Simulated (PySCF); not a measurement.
Structure from NMR data

An unknown has the formula C6H8O. Its calculated NMR data are:

1H NMR (400 MHz, computed): δ 2.56 (m, 2H), 2.33 (m, 1H), 1.93 (m, 2H), 1.90 (br s, 1H), 1.45 (m, 2H).

13C{1H} NMR (computed): δ 84.1 (C), 45.0 (CH), 34.5 (CH2, 2C), 26.2 (CH, 2C).

[PySCF: GIAO PBE0/pcSseg-1 shieldings; geometry: GFN2-xTB; fast rotation and ring inversion assumed for equivalent nuclei; non-relativistic Hamiltonian; gas phase; a single conformation]

Shifts are taken against calculated references (same method and geometry level): 1H (σ = 31.72 ppm), 13C (σ = 186.93 ppm) against TMS.

Question: Which candidate is it?
A. C=C[C@@H]1C=COC1
B. CC#CCC(C)=O
C. C=C=C=CCOC
D. O[C@@]12[C@H]3C[C@@H]1[C@@H]2C3

Answer: D. 

1. The formula gives 3 degrees of unsaturation (3 rings in the answer).
2. 4 carbon signals for 6 carbons: some carbons are equivalent by symmetry or fast rotation.
3. Carbon types of the structure: 1 × C, 3 × CH, 2 × CH2, leaving 1 H on heteroatoms.
4. δC 84.1, 26.2: three-membered-ring carbon.
5. δC 45.0: sp3 CH in a ring; aliphatic region, no heteroatom directly attached.
6. δC 34.5: sp3 CH2 in a ring; a saturated carbon with 2 carbon neighbours and no heteroatom attached.
7. δH 1.93: hydrogen on a three-membered-ring carbon.
8. δH 1.90: hydrogen on an alcohol oxygen; labile proton, position sensitive to the medium.

The others: CC#CCC(C)=O would give 6 carbon signals, not 4; C=C=C=CCOC would give 6 carbon signals, not 4; C=C[C@@H]1C=COC1 would give 6 carbon signals, not 4.

OH/NH shifts are gas-phase values; hydrogen bonding in solution moves them, usually downfield. Shifts are as computed. Against solution values, carbons near 30 ppm lie about +3 ppm off and those near 130 ppm about +5 ppm. Of 1211 compounds with measured shifts, 218 miss one by over three times the rms of a fit or turn the order of signals round; such compounds aren't used in these exercises. Multiplicities follow the n + 1 count of equivalent neighbours, as no J values were calculated; m marks all less simple cases, F and P coupling included.

Run times: 4 timed runs behind this (PBE0/pcSseg-1 NMR shielding; inputs of 15 atoms) took 17 to 24 s of wall time each, on one thread of Arm Neoverse V1 or Arm Neoverse V2 (where recorded). Some hosts were shared with other jobs, which can slow a run.
